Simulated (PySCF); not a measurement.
## Ionising CdAt

PBE0; PySCF, scalar-relativistic core potentials, basis sets Cd def2-SVP with ECP28, At def2-SVP with ECP60. Neutral (UKS): doublet (σ ↑), Re = 2.799 Å, ωe = 145 cm⁻¹, De = 1.11 eV, HOMO -6.14 eV, LUMO -3.78 eV.

CdAt⁺ (UKS): singlet (closed shell), Re = 2.658 Å, ωe = 186 cm⁻¹. The energies at the minima are -430.24621 hartree for CdAt and -429.95038 for CdAt⁺.

Task: Work out the adiabatic ionisation energy, without and with harmonic zero-point energies (1 hartree = 27.2114 eV, 1 eV = 8065.5 cm⁻¹), and the change of the bond length.

Result: At PBE0: 0.29583 hartree = 8.050 eV between the minima; the zero-point term (186.0 − 145.0)/2 cm⁻¹ = +0.003 eV makes it 8.052 eV. Re changes by -14.1 pm against the neutral. The electron leaves a σ orbital, and the shorter bond of the ion fits an antibonding orbital, or a change in how ionic the bond is.

These are scalar-relativistic numbers at best; spin–orbit coupling would shift them, the dissociation energy most. States were picked by a PBE0 search and need not be the measured ground states.
